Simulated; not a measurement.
Species: HTe, net charge 1, triplet state. SMILES: [TeH+]
Geometry: optimised at B3LYP-D3(BJ)/def2-TZVP.

Parts of the frozen-core correlation energy in def2-SVP (hartree). Frozen orbitals: 9; correlated occupied orbitals by spin: 4 and 2; virtual: 18 and 20.

```json
[
 {"term": "reference (HF)", "value": "-267.27458"},
 {"term": "MP2 opposite-spin", "value": "-0.05230"},
 {"term": "MP2 same-spin", "value": "…"},
 {"term": "CCSD correlation", "value": "-0.08400"},
 {"term": "(T)", "value": "-0.00146"},
 {"term": "CCSDT minus CCSD(T)", "value": "-0.00038"},
 {"term": "CCSDT(Q) minus CCSD(T)", "value": "…"},
 {"term": "T1 diagnostic", "value": "0.012"},
 {"term": "largest doubles amplitude", "value": "0.097"},
 {"term": "<S^2> of the reference", "value": "…"}
]
```

Some entries are withheld; supply them.


- MP2 same-spin, value: -0.01315
- CCSDT(Q) minus CCSD(T), value: -0.00043
- <S^2> of the reference, value: 2.017
